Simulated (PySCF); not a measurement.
## NMR data sheet: C7H15B

| Item | Value |
| --- | --- |
| Formula | C7H15B |
| SMILES | C=C(C)CCB(C)C |
| InChI | InChI=1S/C7H15B/c1-7(2)5-6-8(3)4/h1,5-6H2,2-4H3 |
| Point group of the computed structure | C1 |
| Carbon signals | 6 |
| Proton signals | 6 |

Molfile (atoms numbered from 1):
```
C7H15B
     RDKit          3D

 23 22  0  0  0  0  0  0  0  0999 V2000
    2.9836   -0.8955    0.4606 C   0  0  0  0  0  0  0  0  0  0  0  0
    1.8577   -0.2984    0.0524 C   0  0  0  0  0  0  0  0  0  0  0  0
    1.4669    1.0659    0.5375 C   0  0  0  0  0  0  0  0  0  0  0  0
    0.9153   -0.9672   -0.9140 C   0  0  0  0  0  0  0  0  0  0  0  0
   -0.4928   -1.1693   -0.3427 C   0  0  0  0  0  0  0  0  0  0  0  0
   -1.4751    0.0613   -0.2340 B   0  0  0  0  0  0  0  0  0  0  0  0
   -2.4987    0.1065    0.9635 C   0  0  0  0  0  0  0  0  0  0  0  0
   -1.5335    1.1867   -1.3340 C   0  0  0  0  0  0  0  0  0  0  0  0
    3.6694   -0.4071    1.1589 H   0  0  0  0  0  0  0  0  0  0  0  0
    3.2585   -1.8933    0.1066 H   0  0  0  0  0  0  0  0  0  0  0  0
    0.5231    1.0323    1.1094 H   0  0  0  0  0  0  0  0  0  0  0  0
    2.2340    1.5017    1.1925 H   0  0  0  0  0  0  0  0  0  0  0  0
    1.2974    1.7540   -0.3068 H   0  0  0  0  0  0  0  0  0  0  0  0
    0.8533   -0.3508   -1.8296 H   0  0  0  0  0  0  0  0  0  0  0  0
    1.3490   -1.9317   -1.2206 H   0  0  0  0  0  0  0  0  0  0  0  0
   -1.0567   -1.8344   -1.0332 H   0  0  0  0  0  0  0  0  0  0  0  0
   -0.4374   -1.7339    0.6041 H   0  0  0  0  0  0  0  0  0  0  0  0
   -2.8691   -0.8947    1.2390 H   0  0  0  0  0  0  0  0  0  0  0  0
   -3.3526    0.7857    0.8223 H   0  0  0  0  0  0  0  0  0  0  0  0
   -1.9408    0.4634    1.8504 H   0  0  0  0  0  0  0  0  0  0  0  0
   -1.5837    2.1864   -0.8696 H   0  0  0  0  0  0  0  0  0  0  0  0
   -0.7283    1.1838   -2.0824 H   0  0  0  0  0  0  0  0  0  0  0  0
   -2.4951    1.0744   -1.8690 H   0  0  0  0  0  0  0  0  0  0  0  0
  1  2  2  0
  2  3  1  0
  2  4  1  0
  4  5  1  0
  5  6  1  0
  6  7  1  0
  6  8  1  0
  1  9  1  0
  1 10  1  0
  3 11  1  0
  3 12  1  0
  3 13  1  0
  4 14  1  0
  4 15  1  0
  5 16  1  0
  5 17  1  0
  7 18  1  0
  7 19  1  0
  7 20  1  0
  8 21  1  0
  8 22  1  0
  8 23  1  0
M  END
```

A single conformation, non-relativistic, no solvent model, rapidly exchanging positions averaged. Geometry from PBE0-D3(BJ)/def2-SVP; GIAO PBE0/pcSseg-1 shieldings; PySCF 2.14.

References, each an isolated molecule treated in the same way: 1H and 13C vs TMS; BF3·OEt2 for 11B.

| carbon | δC, type | δH (multiplicity) | HMBC from (2–3 bonds) | span of the C tensor (ppm) |
| --- | --- | --- | --- | --- |
| C1 | 118.2, CH2 | H9 4.90 (m); H10 5.04 (m) | H14/H15, H11/H12/H13 | 170 |
| C2 | 156.5, C | – | H10, H9, H14/H15, H11/H12/H13, H16/H17 | 256 |
| C3 | 24.1, CH3 | 1.31 (s) | H10, H9, H14/H15 | 34 |
| C4 | 38.4, CH2 | 2.49 (t) | H10, H9, H11/H12/H13, H16/H17 | 32 |
| C5 | 34.2, CH2 | 1.09 (t) | H14/H15, H18/H19/H20/H21/H22/H23 | 35 |
| C7/C8 | 14.1, CH3 | 0.90 (s) | H16/H17, H18/H19/H20/H21/H22/H23 | 35 |

Other nuclei:
```json
{"atoms": "B6", "nucleus": "11B", "environment": "boron bonded to 3 C", "δ (ppm)": "87.1", "σ (ppm)": "13.7"}
```

δC 156.5: fully substituted alkene carbon; as expected for a trigonal carbon in a double bond. δC 118.2: terminal =CH2 carbon; the olefinic region. δC 38.4: allylic sp3 CH2; saturated and bonded to C and H only. δC 24.1: allylic methyl carbon; saturated and bonded to C and H only. δH 5.04, 4.90: hydrogen on a terminal =CH2 carbon; attached to an sp2 carbon and in the plane of the double bond.

A carbon bonded to boron is broadened by the quadrupolar boron nucleus and is often missing from a measured spectrum. Shifts are as computed. Against solution values, carbons near 30 ppm lie about +2 ppm off and those near 130 ppm about +5 ppm. Of 1309 compounds with measured shifts, 239 miss one by over three times the rms of a fit or turn the order of signals round; such compounds aren't used in these exercises. Multiplicities follow the n + 1 count of equivalent neighbours, as no J values were calculated; m marks all less simple cases, F and P coupling included.

Timing: the PBE0/pcSseg-1 NMR shielding run behind this (23 atoms in its input) took 2.5 min on one thread of Intel Xeon at 2.5 GHz, with a peak memory of 0.99 GiB. The host was shared, so the time is rough.
